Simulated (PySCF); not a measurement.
The PySCF input:
```python
from pyscf import gto, scf, dft

mol = gto.Mole()
mol.atom = '''
    C    -0.113138   -1.673188    0.009367
    C     0.548551   -0.556984   -0.005074
    C    -0.072797    0.716799   -0.002318
    H     0.061678   -2.721787    0.011804
    H     1.644219   -0.484411   -0.020722
    N    -0.554513    1.755205   -0.000419
'''
mol.basis = 'def2-sv(p)'
mol.charge = 0
mol.spin = 1
mol.verbose = 4
mol.build()

mf = dft.UKS(mol)
mf.xc = 'camb3lyp'
mf.kernel()
```

Problem. What HOMO energy does CAMB3LYP/def2-SV(P) (PySCF) give?

Solution. -9.49 eV

Problem. Predict the dipole moment from CAMB3LYP/def2-SV(P).

Solution. 4.07 D

Problem. Estimate the total energy that CAMB3LYP/def2-SV(P) returns for this input.

Solution. -169.9126 Eh

Problem. What <S^2> does CAMB3LYP/def2-SV(P) give?

Solution. 0.767

Problem. What is the computed Mulliken (on the basis functions themselves) charges in atom order (CAMB3LYP/def2-SV(P))?

Solution. C1 -0.08, C2 -0.18, C3 -0.12, H4 0.14, H5 0.16, N6 0.07

Problem. What is the computed number of basis functions (CAMB3LYP/def2-SV(P))?

Solution. 60

These values belong to the state on which the SCF converged, which isn't shown to be the lowest.
